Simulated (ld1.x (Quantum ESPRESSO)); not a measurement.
# Building the ultrasoft potential for In (Z = 49) (PBEsol, scalar-relativistic).

```
Element                 : In
Generator               : ld1.x (Quantum ESPRESSO) 7.5
Type                    : ultrasoft
Functional              : PBEsol
Relativity              : scalar-relativistic
Frozen core             : [Kr] 4d10
Valence charge          : 3
Reference configuration : 5s1.75 5p1.25
Partial waves           : 5s (bound): rcut 1.65, rcutus 2.15 bohr; 5s channel at 0.3 Ry: rcut 1.65, rcutus 2.15 bohr; 5p (bound): rcut 2.40, rcutus 3.00 bohr; 5p channel at 4.25 Ry: rcut 2.40, rcutus 3.00 bohr
Local potential         : all-electron potential smoothed inside 1.65 bohr (lloc = -1)
Core correction         : Bessel-smoothed model core inside 2.00 bohr
Augmentation charge     : PSQ, inside the norm-conserving radii
```

Question: Is a potential produced?

Answer: No. ld1.x (Quantum ESPRESSO) 7.5 stopped with "chargeps: negative rho": the spherical valence density built from the smooth waves and the augmentation charge turned negative at some radius.

Cost: the run behind this lasted 0.12 s of wall time on one thread (processor not recorded).
